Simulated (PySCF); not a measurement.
System: sum formula H₄OF, net charge 1, singlet state. It need not be the lowest isomer of its formula. SMILES: F.[OH3+]
Structure (B3LYP-D3(BJ)/def2-TZVP (unnamed code) minimum search):
```
O
H 1 0.9764
H 1 0.9764 2 111.92
H 1 1.0243 2 113.75 3 -130.65
F 4 1.4673 2 145.64 1 -172.76
H 5 0.9371 4 131.27 2 -121.19
```
Charge +1, spin multiplicity 1.

Dispersion corrections to the total energy (kcal/mol) from the dftd3 and dftd4 libraries through PySCF: D3(BJ) without and D4 with the three-body term, each with the damping fitted for the functional named.

| functional | D3(BJ) | D4 |
|---|---|---|
| PW6B95 | -0.33 | -0.37 |
| PBE | -0.87 | ? |
| BLYP | -1.70 | -1.03 |
| TPSS | -1.04 | -0.61 |
| revPBE | -2.39 | ? |
| B2GP-PLYP | ? | -0.18 |
| r2SCAN | -0.23 | -0.12 |

Some entries are withheld; supply them.


- PBE, D4: -0.45
- revPBE, D4: -1.81
- B2GP-PLYP, D3(BJ): -0.35
